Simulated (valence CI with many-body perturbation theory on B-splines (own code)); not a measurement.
## E1 line list for Mc50+

Computed by valence CI with perturbative core correlation (CI+MBPT): five valence electrons over a frozen Dirac-Fock core [Kr] 4d10 4f14, radial functions for each j: 9 s, 9 p, 8 d, 6 f, 3 g, 1 h, with the one-electron correlation potential Σ1, the two-electron term Σ2, the three-electron term Σ3, Breit, model QED; selected CI, second order for the rest (own B-spline code, finite nucleus).

The last digits are not significant, and no measured levels were compared; by estimate large intervals hold to a few tenths of a per cent, small ones and those within an open d or f shell to about a per cent. The list stops below the first excitations out of the core. The start configuration was taken from a lighter ion of the sequence.

Lines 1 to 7 of 7 in falling wavelength, among levels below 3227600 cm⁻¹, chosen from the strongest by gf and those to the six lowest levels. Wavelengths and rates use the calculated energies. Electric multipoles are in the length gauge, E1 and E2 with the static RPA response of the core. Weak lines are less certain than strong ones. Lines between different terms over intervals too small for the method are left out, as are lines whose strength nearly cancels.

Levels are named by their leading jj configuration (3d3/2^4 stands for four electrons in 3d with j = 3/2), which in mixed levels can hold well under half, so a name can repeat and another be missing.

| λ vac (nm) | Upper | Lower | A (s⁻¹) | S (a.u.) |
| --- | --- | --- | --- | --- |
| 15.83 | (5s^2 5p1/2 5p3/2^2) J=3/2 | (5s^2 5p1/2^2 5d5/2) J=5/2 | 8.88e+05 | 6.95e-06 |
| 14.99 | (5s^2 5p1/2 5p3/2^2) J=5/2 | (5s^2 5p1/2^2 5d5/2) J=5/2 | 3.75e+06 | 3.74e-05 |
| 9.022 | (5s^2 5p1/2 5p3/2^2) J=3/2 | (5s^2 5p1/2^2 5d3/2) J=3/2 | 1.13e+05 | 1.64e-07 |
| 8.742 | (5s^2 5p1/2 5p3/2^2) J=5/2 | (5s^2 5p1/2^2 5d3/2) J=3/2 | 1.02e+06 | 2.02e-06 |
| 8.359 | (5s^2 5p1/2 5p3/2^2) J=1/2 | (5s^2 5p1/2^2 5d3/2) J=3/2 | 1.65e+07 | 9.49e-06 |
| 6.887 | (5s^2 5p1/2^2 5d3/2) J=3/2 | (5s^2 5p1/2^2 5p3/2) J=3/2 | 6.63e+10 | 4.28e-02 |
| 5.185 | (5s^2 5p1/2^2 5d5/2) J=5/2 | (5s^2 5p1/2^2 5p3/2) J=3/2 | 1.00e+12 | 4.14e-01 |

The calculation behind this took 86 s on one thread of Arm Neoverse V2. The host was shared with other jobs.
